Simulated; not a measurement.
The numbers below are computed, except where a source is named.
Question: The mean radii <r> (bohr) of the occupied orbitals of an atom or ion are listed with their occupations. Level of theory: Dirac Kohn-Sham, PBE, spin-unpolarised, spherical densities, finite nucleus; Fermi nuclear charge, rms radius of each element as measured or else 0.836 A^(1/3) + 0.57 fm (a radial shooting solver on a logarithmic mesh with Libxc functionals).

orbital  occ.      <r>
1s1/2       2  0.01457
2s1/2       2  0.06046
2p1/2       2  0.04921
2p3/2       4  0.05890
3s1/2       2   0.1572
3p1/2       2   0.1480
3p3/2       4   0.1655
3d3/2       4   0.1431
3d5/2       6   0.1484
4s1/2       2   0.3438
4p1/2       2   0.3430
4p3/2       4   0.3786
4d3/2       4   0.3779
4d5/2       6   0.3888
4f5/2       6   0.3850
4f7/2       8   0.3907
5s1/2       2   0.7326
5p1/2       2   0.7682
5p3/2       4   0.8494
5d3/2       4   0.9791
5d5/2       6    1.010
6s1/2       2    1.677
6p1/2       2    1.910
6p3/2       4    2.159
7s1/2       1    4.309

Name the element and its charge. Open shells, if any, fill j = l - 1/2 first.

Answer: Z = 88, radium, charge +1: Ra+ in [Rn] 7s1. The 1s radius gives Z: for a bare nucleus <r> = (2 gamma + 1)/(2Z) with gamma = sqrt(1 - (Z/c)^2), 0.01439 bohr for Z = 88, and screening makes it slightly larger (0.01457 here). The occupations add up to 87, and the charge is Z minus that.

Run time: the calculation behind this took 0.16 s on one thread (processor not recorded).
